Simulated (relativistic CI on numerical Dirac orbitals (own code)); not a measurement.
# Level scheme of Ds¹⁰²⁺

Computed by Dirac-Coulomb-Breit CI, orbitals from a KLI potential per configuration, model QED (radiative potential, 1s self-energy scaled to tabulated hydrogen-like ionisation energies), unscaled Slater integrals (own radial code, finite nucleus).

Configurations in the expansion (outside the closed core 1s2): 2s2 2p4, 2s 2p5, 2p6, 2s2 2p3 3s, 2s2 2p3 3p, 2s2 2p3 3d, 2p5 3s, 2p5 3p, 2s 2p4 3s, 2p5 3d, 2s2 2p3 4s, 2s 2p4 3p, 2s2 2p3 4p, 2s2 2p2 3s2, 2s2 2p3 4d, 2s 2p4 3d. Levels of other configurations are missing.

The lowest level is 2s2 2p4 3P_2, with 67 % of that term; Hund's rules for 2s2 2p4 give 3P with J = 2, in agreement.

```tsv
No.	Configuration	Term	J	E (eV)	%	Lifetime (s)	jj configuration (%)
1	2s2 2p4	3P	2	0.0	67		2p3/2^2 (100)
2	2s2 2p4	1S	0	115.3	66	2.80e-03	2p3/2^2 (100)
3	2s2 2p4	3P	1	10038.1	100	1.09e-13	2p1/2 2p3/2^3 (100)
4	2s2 2p4	1D	2	10048.5	67	2.37e-13	2p1/2 2p3/2^3 (100)
5	2s 2p5	3P°	2	10783.0	100	1.34e-15	2s 2p3/2^3 (100)
6	2s 2p5	1P°	1	10942.8	66	5.59e-16	2s 2p3/2^3 (100)
7	2p3(2P°) 3s	3P°	2	18224.5	50	1.01e-15	2p3/2 3s (100)
8	2p3(2P°) 3s	1P°	1	18241.4	33	4.35e-16	2p3/2 3s (100)
9	2p3(2P°) 3p	3D	2	18449.4	26	4.15e-14	2p3/2 3p1/2 (100)
10	2p3(2P°) 3p	3P	1	18452.0	33	5.84e-14	2p3/2 3p1/2 (100)
11	2s2 2p4	3P	0	20209.7	66	3.71e-14	2p3/2^4 (99)
12	2s 2p5	3P°	0	20875.2	100	6.62e-16	2s 2p1/2 2p3/2^4 (100)
13	2s 2p5	3P°	1	20916.7	66	6.50e-16	2s 2p1/2 2p3/2^4 (100)
14	2p3(2P°) 3p	3D	3	21355.7	52	7.66e-15	2p3/2 3p3/2 (100)
15	2p3(4S°) 3p	3P	1	21358.3	34	7.69e-15	2p3/2 3p3/2 (100)
16	2p3(2P°) 3p	3P	2	21410.3	46	7.65e-15	2p3/2 3p3/2 (100)
17	2p3(2D°) 3p	3P	0	21460.3	67	6.23e-15	2p3/2 3p3/2 (100)
18	2p3(2P°) 3d	3D°	2	21548.7	33	9.93e-16	2p3/2 3d3/2 (100)
19	2p3(2P°) 3d	3F°	3	21558.4	27	2.16e-15	2p3/2 3d3/2 (100)
20	2p3(2P°) 3d	3D°	1	21568.6	37	4.41e-16	2p3/2 3d3/2 (100)
21	2p3(2P°) 3d	3P°	0	21585.0	66	1.15e-14	2p3/2 3d3/2 (100)
22	2p6	1S	0	21802.3	99	3.32e-16	closed (99)
23	2p3(2P°) 3d	3F°	4	22119.8	52	2.74e-13	2p3/2 3d5/2 (100)
24	2p3(4S°) 3d	3D°	2	22140.1	34	1.86e-16	2p3/2 3d5/2 (100)
25	2p3(2P°) 3d	3D°	3	22161.1	49	8.26e-17	2p3/2 3d5/2 (100)
26	2p3(2P°) 3d	1P°	1	22188.1	31	1.21e-16	2p3/2 3d5/2 (100)
27	2p3(2P°) 4s	3P°	2	27658.6	50	1.01e-15	2p3/2 4s (100)
28	2p3(2P°) 4s	1P°	1	27664.1	33	6.74e-16	2p3/2 4s (100)
29	2p3(2P°) 4p	3D	2	27748.3	26	1.28e-15	2p3/2 4p1/2 (100)
30	2p3(2P°) 4p	3P	1	27749.5	33	1.27e-15	2p3/2 4p1/2 (100)
31	2p3(4S°) 3s	5S°	2	28256.6	54	2.04e-15	2p1/2 2p3/2^2 3s (100)
32	2p3(2D°) 3s	3D°	3	28269.5	100	1.55e-15	2p1/2 2p3/2^2 3s (100)
33	2p3(4S°) 3s	3S°	1	28278.0	56	4.33e-16	2p1/2 2p3/2^2 3s (100)
34	2p3(2D°) 3s	1D°	2	28289.6	68	4.64e-16	2p1/2 2p3/2^2 3s (100)
35	2p3(2P°) 3s	3P°	0	28387.9	100	9.95e-16	2p1/2 2p3/2^2 3s (100)
36	2p3(2P°) 3s	3P°	1	28389.2	67	7.59e-16	2p1/2 2p3/2^2 3s (100)
37	2p3(4S°) 3p	5P	1	28468.3	46	5.57e-14	2p1/2 2p3/2^2 3p1/2 (100)
38	2p3(2D°) 3p	3F	2	28471.6	33	5.03e-14	2p1/2 2p3/2^2 3p1/2 (100)
39	2p3(2D°) 3p	3F	3	28477.6	44	4.98e-14	2p1/2 2p3/2^2 3p1/2 (100)
40	2p3(2P°) 3p	3D	1	28590.0	74	5.03e-14	2p1/2 2p3/2^2 3p1/2 (100)
41	2p3(2D°) 3p	3P	2	28590.4	47	2.30e-14	2p1/2 2p3/2^2 3p1/2 (98)
42	2p3(2P°) 3p	3P	0	28704.9	65	2.21e-14	2p1/2 2p3/2^2 3p1/2 (97)
43	2s 2p4(3P)<4P> 3s	5P	3	28896.8	63	1.60e-15	2s 2p3/2^2 3s (93)
44	2s 2p4(3P)<4P> 3s	3P	2	28934.0	27	8.61e-16	2p3/2 4p3/2 (54)
45	2p3(4S°) 4p	3P	1	28937.4	33	2.96e-15	2p3/2 4p3/2 (98)
46	2p3(2P°) 4p	3D	3	28942.4	48	6.51e-15	2p3/2 4p3/2 (93)
47	2p3(2D°) 4p	3P	0	28978.3	65	5.71e-15	2p3/2 4p3/2 (97)
48	2s 2p4(3P)<4P> 3s	3P	2	28990.5	30	7.84e-16	2s 2p3/2^2 3s (53)
49	2p3(2P°) 4d	3D°	2	29011.5	33	1.00e-15	2p3/2 4d3/2 (100)
50	2p3(2P°) 4d	3F°	3	29015.0	27	1.19e-15	2p3/2 4d3/2 (100)
51	2p3(2P°) 4d	3D°	1	29018.6	37	6.98e-16	2p3/2 4d3/2 (100)
52	2p3(2P°) 4d	3P°	0	29025.0	66	1.53e-15	2p3/2 4d3/2 (100)
53	2s 2p4(1S)<2S> 3s	3S	1	29107.5	65	5.69e-16	2s 2p3/2^2 3s (99)
54	2s 2p4(3P)<2P> 3s	1P	1	29125.0	34	2.93e-16	2s 2p3/2^2 3s (99)
55	2s 2p4(3P)<4P> 3p	3D°	3	29131.8	41	2.89e-16	2s 2p3/2^2 3p1/2 (100)
56	2s 2p4(3P)<4P> 3p	5P°	2	29139.6	28	6.06e-16	2s 2p3/2^2 3p1/2 (100)
57	2s 2p4(3P)<2P> 3s	3P	2	29145.4	59	5.53e-16	2s 2p3/2^2 3s (99)
58	2s 2p4(1S)<2S> 3s	1S	0	29195.6	65	5.64e-16	2s 2p3/2^2 3s (98)
59	2p3(2P°) 4d	3F°	4	29257.7	52	1.28e-15	2p3/2 4d5/2 (100)
60	2p3(4S°) 4d	3D°	2	29265.0	33	3.97e-16	2p3/2 4d5/2 (100)
61	2p3(2P°) 4d	3D°	3	29272.6	49	2.01e-16	2p3/2 4d5/2 (100)
62	2p3(2P°) 4d	1P°	1	29283.0	31	3.08e-16	2p3/2 4d5/2 (100)
63	2s 2p4(1S)<2S> 3p	3P°	1	29331.2	50	2.26e-16	2s 2p3/2^2 3p1/2 (100)
64	2s 2p4(3P)<2P> 3p	3P°	1	29337.1	33	2.06e-16	2s 2p3/2^2 3p1/2 (100)
65	2s 2p4(3P)<2P> 3p	3D°	2	29337.2	31	2.85e-16	2s 2p3/2^2 3p1/2 (100)
66	2s 2p4(1S)<2S> 3p	3P°	0	29339.1	77	1.30e-15	2s 2p3/2^2 3p1/2 (100)
67	2p3(4S°) 3p	5P	3	31392.7	55	7.03e-15	2p1/2 2p3/2^2 3p3/2 (100)
68	2p3(4S°) 3p	3P	0	31394.7	100	6.84e-15	2p1/2 2p3/2^2 3p3/2 (100)
69	2p3(4S°) 3p	3P	2	31396.3	41	7.12e-15	2p1/2 2p3/2^2 3p3/2 (100)
70	2p3(2D°) 3p	3F	4	31403.3	100	7.09e-15	2p1/2 2p3/2^2 3p3/2 (100)
```

Energies count from the lowest computed level; ° marks odd parity; lifetimes are radiative, by E1, M1, E2, M2 decay to levels of this space only. Percentages are summed over parent terms; the parents shown are those of the largest component, closed shells are left out there, and <> holds an intermediate term. Filled j subshells are mostly left out of the jj labels.

The mean weight of the leading LS term, summed over parents, in these 70 levels is 53 %, and that of the leading jj configuration (from the same eigenvectors) 98 %, so jj coupling describes them better and the LS labels are nominal.

At this charge energies of transitions that change n are usually good to better than 1 %, and those within a shell (Δn = 0) to a few per cent.

LS names give the leading component of a level, which can be under half, so a name can repeat, a term be missing and a line seem to break the LS rules.

Cost: the run behind this took 1 s (wall time) on one thread (processor not recorded).
